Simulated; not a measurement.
Problem. Charge is removed step by step from the 3p down level of the copper ion Cu2+, starting from [Ne] 3s2 3p(up 3, down 3) 3d9. Code: a radial shooting solver on a logarithmic mesh with Libxc functionals. Model: non-relativistic Kohn-Sham, SCAN, spin-polarised, spherical densities, point nucleus; open shells are filled with parallel spins first; meta-GGA in the generalised Kohn-Sham scheme. At the starting occupation the eigenvalue is -98.294 eV. Estimate the energy to remove one whole electron from this level, the eigenvalue at the end, and how far E(n) bends from a straight line.

Solution. Delta-SCF 108.10 eV; final eigenvalue -118.28 eV; the deviation from the straight line is -2.509 eV at 0.5 electron removed, the largest on the grid computed. Slater's transition state (half an electron removed) gives 108.03 eV. Integrating minus the eigenvalue over the occupation (Janak's theorem) gives 108.11 eV. The mean slope of the eigenvalue, de/dn, is 20.0 eV per electron.

Cost: 9 timed runs behind this took 0.13 to 0.14 s of wall time each (median 0.13 s), on one thread (processor not recorded).
